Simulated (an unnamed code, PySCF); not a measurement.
Gas-phase reaction (SMILES): CO[Si](S)(OC)OC [trimethoxy(sulfanyl)silane] + Cl (HCl) -> CO[Si](Cl)(OC)OC + S (H2S); hydrogen chloride cleaves one Si-S bond, a model of a ligand-exchange step.

Geometries: B3LYP-D3(BJ)/def2-TZVP minima from the unnamed code, one conformer each, not searched for the lowest. Correlated levels leave the core frozen unless marked. No spin-orbit coupling. No relativistic terms. CBS(X,Y): correlation extrapolated as X^-3; Hartree-Fock from the larger set. [CCSD(T)-MP2]/basis is that difference in the basis named. Thermal terms are rigid-rotor harmonic-oscillator values from B3LYP-D3(BJ) frequencies (unnamed code or PySCF) at 298.15 K and 1 atm. 1 Eh = 627.5095 kcal/mol.

```json
[
 {"species": "CO[Si](S)(OC)OC", "E, RI-MP2/CBS(aug-cc-pV(T+d)Z,aug-cc-pV(Q+d)Z)+[CCSD(T)-MP2]/aug-cc-pV(T+d)Z (unnamed code) (Eh)": "-1032.69830", "E, wB97X-V/def2-TZVPD (unnamed code) (Eh)": "-1033.80469", "H - E (Eh)": "0.15199"},
 {"species": "Cl (HCl)", "E, RI-MP2/CBS(aug-cc-pV(T+d)Z,aug-cc-pV(Q+d)Z)+[CCSD(T)-MP2]/aug-cc-pV(T+d)Z (unnamed code) (Eh)": "-460.37874", "E, wB97X-V/def2-TZVPD (unnamed code) (Eh)": "-460.74931", "H - E (Eh)": "0.01000"},
 {"species": "CO[Si](Cl)(OC)OC", "E, RI-MP2/CBS(aug-cc-pV(T+d)Z,aug-cc-pV(Q+d)Z)+[CCSD(T)-MP2]/aug-cc-pV(T+d)Z (unnamed code) (Eh)": "-1094.12498", "E, wB97X-V/def2-TZVPD (unnamed code) (Eh)": "-1095.22980", "H - E (Eh)": "0.14346"},
 {"species": "S (H2S)", "E, RI-MP2/CBS(aug-cc-pV(T+d)Z,aug-cc-pV(Q+d)Z)+[CCSD(T)-MP2]/aug-cc-pV(T+d)Z (unnamed code) (Eh)": "-398.97028", "E, wB97X-V/def2-TZVPD (unnamed code) (Eh)": "-399.34268", "H - E (Eh)": "0.01881"}
]
```

Problem. Work out ΔE and ΔH at 298.15 K at the first level, then ΔH at the second.

Solution. 
1. ΔE = [(-1094.12498) + (-398.97028)] - [(-1032.69830) + (-460.37874)] = -0.01822 Eh = -11.4 kcal/mol at RI-MP2/CBS(aug-cc-pV(T+d)Z,aug-cc-pV(Q+d)Z)+[CCSD(T)-MP2]/aug-cc-pV(T+d)Z.
2. The terms H - E add up to 0.00028 Eh, so ΔH = (-0.01822 + (0.00028))×627.5095 = -11.3 kcal/mol.
3. At wB97X-V/def2-TZVPD the same steps give ΔE = -11.6 and ΔH = -11.4 kcal/mol, less than 0.2 kcal/mol below the first level.
4. These values are not checked against measurement here, since the tables used lack a sound gas-phase enthalpy of formation for at least one species.
